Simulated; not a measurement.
Reactions of `C#C[Si](F)(Cl)Cl`.

Calculated with an electronic-structure code (gas phase, PBE0-D4/def2-TZVP geometries, no zero-point term in ΔE). CBS: MP2 limit from def2 TZ/QZ plus the TZ coupled-cluster correction, frozen cores. This one scheme is used for every species. def2 core potentials past Kr. For Sn outer-core shells are correlated without core-valence functions, which leaves a few kJ/mol of doubt a bond. One conformer a species, not always the lowest.

Problem. Order these by ΔE at CCSD(T)/CBS, lowest first. (Best estimate.)
A. `C#C[Si](F)(Cl)Cl` + `Cl[CH2][SnH3]` → `C#C[CH](Cl)[SnH3]` + `F[SiH](Cl)Cl`
B. `C#C[Si](F)(Cl)Cl` + H–F → `C#C[Si](F)(F)Cl` + HCl
C. `C#C[Si](F)(Cl)Cl` + HCl → `C#C[Si](Cl)(Cl)Cl` + H–F
D. `C#C[Si](F)(Cl)Cl` + `N=C=O` → `O=C=N[Si](F)(Cl)Cl` + acetylene
E. `C#C[Si](F)(Cl)Cl` + `O[SiH2]O` → `O[SiH2]O[Si](F)(Cl)Cl` + acetylene
F. `C#C[Si](F)(Cl)Cl` + ethanol → `C#COCC` + `F[SiH](Cl)Cl`
G. `C#C[Si](F)(Cl)Cl` + `O[SiH2]S` → `O[SiH2]S[Si](F)(Cl)Cl` + acetylene

Solution. E (-22.3 kcal/mol), D (-14.3 kcal/mol), B (-12.0 kcal/mol), G (-7.3 kcal/mol), C (+11.2 kcal/mol), A (+13.9 kcal/mol), F (+28.4 kcal/mol).

Largest T1 diagnostic: 0.018, for `N=C=O`.

Wall times of runs on species here: PBE0-D4/def2-TZVP vibrational analysis (13 runs), 1.2 s to 2.6 min each. They ran on 2 to 4 threads of various AMD EPYC and Arm Neoverse processors (where recorded). Some shared hosts; development build.
